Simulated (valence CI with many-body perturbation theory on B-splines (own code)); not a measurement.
**E1 line list for At⁷²⁺**

Method: configuration interaction combined with many-body perturbation theory (CI+MBPT): three valence electrons over a frozen Dirac-Fock core [Ne], a basis of 11 s, 11 p, 10 d, 8 f, 5 g, 2 h functions for each j, with the one-electron correlation potential Σ1 (screened to all orders), the two-electron term Σ2, the three-electron term Σ3, Breit, model QED; selected single and double excitations, second order for the rest, scaled by the run's own slope (own B-spline code, finite nucleus).

The last digits are not significant, and no measured levels were compared; by estimate large intervals hold to a few tenths of a per cent, small ones and those within an open d or f shell to about a per cent.

Lines 201 to 250 of 579 in falling wavelength, among levels below 4636.4 eV, chosen from the strongest by gf and those to the six lowest levels. Wavelengths and rates use the calculated energies. Electric multipoles are in the length gauge, E1 and E2 with the static RPA response of the core. Weak lines are less certain than strong ones. Lines between different terms over intervals too small for the method are left out, as are lines whose strength nearly cancels. The highest levels of a list are the least certain.

Levels are named by their leading jj configuration (3d3/2^4 stands for four electrons in 3d with j = 3/2), which in mixed levels can hold well under half, so a name can repeat and another be missing. Letters in brackets count levels of one name in rising energy.

```
λ vac (nm)                          Upper                       Lower   A (s⁻¹)  S (a.u.)
     2.747     (3s 3p3/2 3d5/2) J=7/2 [b]          (3s 3p3/2^2) J=5/2  3.60e+11  2.95e-02
     2.731      (3p3/2 3d5/2^2) J=7/2 [b]       (3p3/2^2 3d5/2) J=7/2  4.22e+11  3.39e-02
     2.722                (3d5/2^3) J=5/2   (3p3/2 3d5/2^2) J=7/2 [a]  1.99e+11  1.19e-02
     2.701     (3s 3p1/2 3d5/2) J=5/2 [b]  (3s 3p1/2 3p3/2) J=3/2 [a]  6.16e+09  3.60e-04
     2.700      (3p3/2 3d5/2^2) J=3/2 [b]       (3p3/2^2 3d5/2) J=1/2  2.58e+11  1.00e-02
     2.675         (3s 3p1/2 3d5/2) J=3/2  (3s 3p1/2 3p3/2) J=3/2 [a]  6.84e+10  2.58e-03
     2.482             (3s^2 3p3/2) J=3/2          (3s 3p1/2^2) J=1/2  2.17e+09  6.55e-05
     1.821          (3p1/2^2 3d3/2) J=3/2          (3s^2 3p3/2) J=3/2  5.95e+08  7.10e-06
     1.449          (3p1/2^2 3d5/2) J=5/2          (3s^2 3p3/2) J=3/2  4.60e+08  4.14e-06
     1.426          (3p3/2^2 3d5/2) J=7/2  (3s 3p3/2 3d5/2) J=5/2 [b]  1.90e+12  2.17e-02
     1.407  (3p3/2 3d3/2 3d5/2) J=7/2 [a]  (3s 3d3/2 3d5/2) J=7/2 [b]  7.00e+11  7.70e-03
     1.402      (3p3/2 3d5/2^2) J=5/2 [a]          (3s 3d5/2^2) J=3/2  2.08e+12  1.70e-02
     1.401     (3s 3p1/2 3p3/2) J=3/2 [a]          (3s^2 3p1/2) J=1/2  4.95e+10  2.69e-04
     1.396          (3p3/2^2 3d5/2) J=1/2  (3s 3p3/2 3d5/2) J=3/2 [b]  3.37e+12  9.06e-03
     1.394  (3p3/2 3d3/2 3d5/2) J=3/2 [a]  (3s 3d3/2 3d5/2) J=3/2 [b]  1.48e+12  7.92e-03
     1.393  (3p3/2 3d3/2 3d5/2) J=5/2 [b]  (3s 3d3/2 3d5/2) J=3/2 [b]  6.47e+11  5.18e-03
     1.392          (3p3/2^2 3d3/2) J=1/2  (3s 3p3/2 3d3/2) J=1/2 [b]  4.25e+12  1.13e-02
     1.391     (3s 3p3/2 3d5/2) J=5/2 [a]          (3s^2 3d5/2) J=5/2  1.24e+12  9.92e-03
     1.391      (3p3/2 3d5/2^2) J=5/2 [a]          (3s 3d5/2^2) J=7/2  1.82e+12  1.45e-02
     1.390  (3p1/2 3p3/2 3d5/2) J=7/2 [a]  (3s 3p1/2 3d5/2) J=5/2 [b]  3.96e+11  4.20e-03
     1.387      (3p3/2 3d5/2^2) J=7/2 [a]          (3s 3d5/2^2) J=7/2  1.19e+12  1.26e-02
     1.385          (3p3/2^2 3d5/2) J=7/2  (3s 3p3/2 3d5/2) J=7/2 [b]  1.52e+12  1.59e-02
     1.385          (3p3/2^2 3d5/2) J=9/2  (3s 3p3/2 3d5/2) J=7/2 [b]  6.78e+12  8.89e-02
     1.382          (3p3/2 3d5/2^2) J=9/2          (3s 3d5/2^2) J=7/2  2.18e+12  2.84e-02
     1.381  (3p3/2 3d3/2 3d5/2) J=5/2 [b]  (3s 3d3/2 3d5/2) J=5/2 [b]  2.71e+12  2.11e-02
     1.381             (3s 3p3/2^2) J=5/2          (3s^2 3p3/2) J=3/2  2.32e+12  1.81e-02
     1.378          (3p3/2^2 3d3/2) J=7/2  (3s 3p3/2 3d3/2) J=5/2 [b]  1.02e+13  1.05e-01
     1.376  (3p3/2 3d3/2 3d5/2) J=9/2 [a]  (3s 3d3/2 3d5/2) J=7/2 [a]  4.33e+12  5.57e-02
     1.376  (3p1/2 3p3/2 3d5/2) J=3/2 [a]      (3s 3p1/2 3d5/2) J=3/2  2.80e+12  1.44e-02
     1.376      (3p3/2^2 3d3/2) J=3/2 [a]  (3s 3p3/2 3d3/2) J=3/2 [b]  2.56e+12  1.31e-02
     1.376      (3p3/2 3d5/2^2) J=5/2 [a]          (3s 3d5/2^2) J=5/2  2.48e+12  1.91e-02
     1.375          (3p1/2 3p3/2^2) J=3/2      (3s 3p1/2 3p3/2) J=1/2  3.91e+12  2.01e-02
     1.374     (3p3/2 3d3/2 3d5/2) J=11/2      (3s 3d3/2 3d5/2) J=9/2  8.70e+12  1.34e-01
     1.372      (3p3/2 3d5/2^2) J=7/2 [a]          (3s 3d5/2^2) J=5/2  4.56e+12  4.66e-02
     1.372  (3p1/2 3p3/2 3d5/2) J=7/2 [a]      (3s 3p1/2 3d5/2) J=7/2  4.34e+11  4.42e-03
     1.371  (3p3/2 3d3/2 3d5/2) J=7/2 [b]  (3s 3d3/2 3d5/2) J=7/2 [b]  3.24e+12  3.30e-02
     1.371  (3p3/2 3d3/2 3d5/2) J=7/2 [b]  (3s 3d3/2 3d5/2) J=5/2 [b]  3.96e+12  4.03e-02
     1.370         (3p3/2 3d5/2^2) J=11/2          (3s 3d5/2^2) J=9/2  5.86e+12  8.92e-02
     1.369     (3s 3p3/2 3d5/2) J=3/2 [a]          (3s^2 3d5/2) J=5/2  8.20e+11  4.15e-03
     1.367          (3p1/2 3p3/2^2) J=5/2  (3s 3p1/2 3p3/2) J=3/2 [b]  2.28e+12  1.72e-02
     1.366  (3p3/2 3d3/2 3d5/2) J=7/2 [a]  (3s 3d3/2 3d5/2) J=7/2 [a]  4.57e+11  4.60e-03
     1.365      (3p3/2 3d5/2^2) J=3/2 [a]          (3s 3d5/2^2) J=1/2  3.46e+12  1.74e-02
     1.364      (3p3/2^2 3d5/2) J=5/2 [a]  (3s 3p3/2 3d5/2) J=3/2 [b]  5.16e+12  3.88e-02
     1.364          (3p3/2 3d5/2^2) J=1/2          (3s 3d5/2^2) J=3/2  6.41e+12  1.60e-02
     1.363          (3p3/2 3d3/2^2) J=5/2          (3s 3d3/2^2) J=5/2  2.02e+12  1.51e-02
     1.363  (3p1/2 3p3/2 3d5/2) J=5/2 [a]  (3s 3p1/2 3d5/2) J=5/2 [b]  2.38e+12  1.78e-02
     1.363  (3p3/2 3d3/2 3d5/2) J=7/2 [a]  (3s 3d3/2 3d5/2) J=5/2 [a]  3.56e+12  3.56e-02
     1.362          (3p3/2^2 3d3/2) J=5/2  (3s 3p3/2 3d3/2) J=3/2 [b]  6.56e+12  4.91e-02
     1.362          (3p3/2 3d3/2^2) J=7/2          (3s 3d3/2^2) J=5/2  1.04e+13  1.04e-01
     1.360      (3p1/2 3p3/2 3d5/2) J=9/2      (3s 3p1/2 3d5/2) J=7/2  2.64e+12  3.28e-02
```

Time and hardware: the run behind this took 67 s (wall time) on one thread of Arm Neoverse V1. The host was shared, so the time is rough.
